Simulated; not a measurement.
`CC(=O)[SiH3]` + NH₃ → `NC(=O)[SiH3]` + CH₄  (substitution at a C–C bond)

Computed with an electronic-structure code on PBE0-D4/def2-TZVP structures; ΔE is electronic, products minus reactants. CCSD(T)/CBS is the MP2 limit (def2-TZVPP, def2-QZVPP) plus CCSD(T) − MP2 in def2-TZVPP, frozen cores. This one scheme is used for every species. Functionals use def2-TZVPP. B3LYP here is the variant with VWN-RPA as its local correlation; programs differ in this. One conformer a species, not always the lowest.

Q: Is it downhill or uphill in electronic energy at CCSD(T)/CBS, and by how much? (An estimate is asked.)

A: Computed: Downhill: ΔE = -56.1 kJ/mol.

Q: What do these levels give: revPBE-D4, r2SCAN-D4, B3LYP-D4, r2SCANh-D4, ωB97X-V, PBE, r2SCAN, LC-ωPBE, SCS-MP2/def2-TZVPP, CCSD(T)/def2-TZVPP, MP2/def2-QZVPP, CCSD/CBS(def2)? (Best estimate.)

A: The calculation gave: revPBE-D4 -69.0, r2SCAN-D4 -72.5, B3LYP-D4 -68.4, r2SCANh-D4 -71.5, ωB97X-V -65.1, PBE -71.4, r2SCAN -72.8, LC-ωPBE -68.0, SCS-MP2/def2-TZVPP -58.9, CCSD(T)/def2-TZVPP -57.3, MP2/def2-QZVPP -60.7, CCSD/CBS(def2) -54.8 kJ/mol.

Largest T1 diagnostic among the species: 0.016.

From BLYP to BHLYP (50 % exact exchange), in def2-TZVPP and without D4, ΔE moves by +3.3 kJ/mol. At CCSD(T), def2-SVP lies −12.0 kJ/mol from the extrapolated value and def2-TZVPP −1.2 kJ/mol. Leaving LDA and LC-ωPBE aside and taking each functional with its dispersion term where it has one, the values, not all of them listed here, spread over 8.9 kJ/mol, from r2SCAN-D4 to ωB97M-V. LDA lies −8.7 kJ/mol from PBE without D4.

Wall-clock times of runs on species here (4 to 10 atoms): revPBE-D4/def2-TZVPP single point (4 runs), 0.25 to 2.3 s each; LC-wPBE/def2-TZVPP single point (3 runs), 0.75 to 2.8 s each; wB97M-V/def2-TZVPP single point (4 runs), 0.9 to 13 s each; PBE0-D4/def2-TZVP vibrational analysis (4 runs), 1.7 s to 1.9 min each. They ran on 2 threads of various AMD EPYC, Arm Neoverse and Intel Xeon processors (where recorded). Some hosts were shared, and the program was a development build.
